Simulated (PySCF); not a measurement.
NMR data sheet: C3H16OSi4

```yaml
Formula: C3H16OSi4
SMILES: CC(C)O[SiH2][SiH]([SiH3])[SiH3]
Point_group_of_the_computed_structure: C1
Degrees_of_unsaturation: 0
Carbon_signals: 2
Proton_signals: 5
```

Atom-mapped SMILES (the numbers label the heavy atoms): `[CH3:1][CH:2]([CH3:3])[O:4][SiH2:5][SiH:6]([SiH3:7])[SiH3:8]`; H(Xn) means a hydrogen on atom n.

All values are calculated (PySCF 2.14): GIAO HF/pcSseg-1 shieldings, PBE0-D3(BJ)/def2-SVP geometry. Averaged over atoms made equivalent by symmetry, fast rotation or ring inversion, in vacuum, no relativistic terms, one conformer.

δ = σ(ref) − σ, references computed at the same level: $^{1}$H and $^{13}$C and $^{29}$Si against TMS; $^{17}$O against H2O.

| carbon | δC, type | δH (multiplicity) | HMBC from (2–3 bonds) | span of the C tensor (ppm) |
| --- | --- | --- | --- | --- |
| C1/C3 | 24.9, CH3 | 1.20 (d) | H(C2), H(C1)/H(C3) | 39 |
| C2 | 62.9, CH | 3.13 (sept) | H(Si5), H(C1)/H(C3) | 63 |

Other nuclei:
```
        atoms    nucleus                            environment  δ (ppm)  σ (ppm)
       H(Si5)    $^{1}$H  hydrogen on a silicon bonded to O, Si     4.63    27.06
H(Si7)/H(Si8)    $^{1}$H     hydrogen on a silicon bonded to Si     3.48    28.21
       H(Si6)    $^{1}$H   hydrogen on a silicon bonded to 3 Si     2.59    29.09
          Si5  $^{29}$Si           silicon bonded to O, Si, 2 H    -23.6    417.0
      Si7/Si8  $^{29}$Si              silicon bonded to Si, 3 H    -89.4    482.8
          Si6  $^{29}$Si              silicon bonded to 3 Si, H   -118.1    511.6
           O4   $^{17}$O                 oxygen bonded to C, Si     22.7    310.6
```

Carbon types of the structure: 1 × CH, 2 × CH3, leaving 9 H on heteroatoms. δC 62.9: sp3 CH bonded to O; pulled downfield by the heteroatom. δC 24.9: methyl carbon; saturated and bonded to C and H only. δH 3.13: hydrogen on an sp3 CH bonded to O; its carbon carries O, an electronegative neighbour. δH 2.59: hydrogen on a silicon bonded to 3 Si. δH 1.20: hydrogen on a methyl carbon.

Shifts are as computed. Against solution values, carbons near 30 ppm lie about -0 ppm off and those near 130 ppm about +7 ppm. Of 1211 compounds with measured shifts, 218 miss one by over three times the rms of a fit or turn the order of signals round; such compounds aren't used in these exercises. Experimental scales use liquid or dissolved standards, which lie at an offset from isolated H2O (liquid H2O: subtract about 36 ppm). No couplings were computed; multiplicities are counted from neighbouring protons, with m where these are inequivalent, close in shift, in a saturated or five-membered ring or joined by F or P, and br s for small geminal =CH2 splittings.

The HF/pcSseg-1 NMR shielding run behind this (24 atoms in its input) took 41 s of wall time on one thread (processor not recorded).
